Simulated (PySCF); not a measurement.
Geometry:
```json
{"atom": "Cu1", "x (Å)": "0.032", "y (Å)": "-0.022", "z (Å)": "-2.693"}
{"atom": "N2", "x (Å)": "0.029", "y (Å)": "-0.017", "z (Å)": "-0.830"}
{"atom": "C3", "x (Å)": "0.022", "y (Å)": "-0.012", "z (Å)": "0.325"}
{"atom": "C4", "x (Å)": "0.010", "y (Å)": "-0.005", "z (Å)": "1.771"}
{"atom": "H5", "x (Å)": "0.261", "y (Å)": "0.999", "z (Å)": "2.142"}
{"atom": "H6", "x (Å)": "0.746", "y (Å)": "-0.725", "z (Å)": "2.155"}
{"atom": "H7", "x (Å)": "-0.989", "y (Å)": "-0.282", "z (Å)": "2.138"}
{"atom": "I8", "x (Å)": "0.028", "y (Å)": "-0.021", "z (Å)": "-5.092"}
```

- structure optimised with PBE0-D3(BJ)/def2-SVP
- GIAO B3LYP/pcSseg-1 (pcSseg-2 on Cu, def2-TZVP on I) shieldings
- run in PySCF 2.14.0 with density-fitted response routines
- scalar relativity only through the core potential, no solvent, single conformer, rapidly exchanging positions averaged

References, each an isolated molecule treated in the same way: ¹³C, ¹H against TMS; NH3 for ¹⁵N.

```json
{"atoms": "N2", "nucleus": "¹⁵N", "count": "1", "δ (ppm)": "?"}
{"atoms": "C4", "nucleus": "¹³C", "count": "1", "δ (ppm)": "?"}
{"atoms": "H5/H6/H7", "nucleus": "¹H", "count": "3", "δ (ppm)": "2.22"}
{"atoms": "C3", "nucleus": "¹³C", "count": "1", "δ (ppm)": "111.0"}
```

**Question.** Complete the table.

**Answer.** 
- C4: 0.7 ppm, carbon bonded to C, 3 H
- N2: 229.2 ppm, nitrogen bonded to C, Cu

I is described by an effective core potential, so it has no shielding of its own here; spin–orbit effects on the atoms bonded to it, which can be large, are absent, and the values of these neighbours are rough. Shifts are as computed, not scaled to solution data. Of 1211 compounds with measured shifts, 218 miss one by over three times the rms of a fit or turn the order of signals round; such compounds aren't used in these exercises. Experimental scales use liquid or dissolved standards, which lie at an offset from isolated NH3 (liquid NH3: subtract about 20 ppm). Unscaled 15N shifts of sp2 nitrogen come out 20 to 40 ppm too high even then.

Time and hardware: the PySCF run behind this (8 atoms in its input) took 19 s on one thread of Arm Neoverse V2, with a peak memory of 1 GiB. The host was shared with other jobs.
